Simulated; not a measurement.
```yaml
crystal:
  periodic: [false, false, false]
  atoms:
    - {symbol: Cu, position_ang: [-0.633457, 0.187891, 0.047908]}
    - {symbol: O, position_ang: [1.381269, 0.142982, -0.056588]}
    - {symbol: C, position_ang: [2.051546, 1.232670, -0.076657]}
    - {symbol: C, position_ang: [3.561610, 1.068183, -0.148333]}
    - {symbol: C, position_ang: [1.520800, 2.546199, -0.035788]}
    - {symbol: C, position_ang: [0.153085, 2.927056, 0.028064]}
    - {symbol: C, position_ang: [-0.162472, 4.411951, 0.018144]}
    - {symbol: N, position_ang: [-0.869455, 2.073513, 0.073641]}
    - {symbol: H, position_ang: [4.110239, 2.029613, -0.160351]}
    - {symbol: H, position_ang: [3.906889, 0.464615, 0.717841]}
    - {symbol: H, position_ang: [3.825369, 0.489249, -1.058904]}
    - {symbol: H, position_ang: [2.248981, 3.368955, -0.060204]}
    - {symbol: H, position_ang: [0.732012, 5.033484, 0.209815]}
    - {symbol: H, position_ang: [-0.928621, 4.655992, 0.783361]}
    - {symbol: H, position_ang: [-0.577778, 4.710029, -0.968537]}
    - {symbol: H, position_ang: [-1.771787, 2.559856, 0.118982]}
    - {symbol: As, position_ang: [-1.272122, -1.979381, 0.052224]}
    - {symbol: C, position_ang: [-2.314475, -2.715608, -1.445006]}
    - {symbol: C, position_ang: [0.298775, -3.159726, 0.004680]}
    - {symbol: C, position_ang: [-2.250415, -2.757238, 1.571501]}
    - {symbol: H, position_ang: [-2.433782, -3.812536, -1.342883]}
    - {symbol: H, position_ang: [-1.790729, -2.486961, -2.393121]}
    - {symbol: H, position_ang: [-3.310803, -2.233634, -1.468105]}
    - {symbol: H, position_ang: [0.908069, -2.884461, -0.877105]}
    - {symbol: H, position_ang: [0.908402, -2.960489, 0.906622]}
    - {symbol: H, position_ang: [0.014797, -4.229591, -0.038304]}
    - {symbol: H, position_ang: [-1.688020, -2.552583, 2.502888]}
    - {symbol: H, position_ang: [-3.245615, -2.278563, 1.648618]}
    - {symbol: H, position_ang: [-2.372282, -3.851446, 1.445574]}
basis:
  gaussian: {orbitals: def2-TZVP}
magnetization: {spin_polarized: true, initial_magnetization: 2}
hamiltonian: {xc: pbe0, dispersion: d4}
scf: {omitted_lower_state_checks: [starts]}
output: {orbitals: {seedname: orbitals}}
```

```sh
$ dft run in.yaml --threads 4 --pin off --events-out ev --progress --plain --max-ram 6963MiB
```

(1) Does this run fit into the memory that it is given?

Results:

(1) No. It has 505 basis functions, and the program plans for 9 GiB where 7 GiB are given.

The PBE0-D4/def2-TZVP single point behind this (29 atoms in its input) lasted 14 s of wall time on 4 threads of Arm Neoverse V2. The host was shared, so the time is rough. The program was a development build.
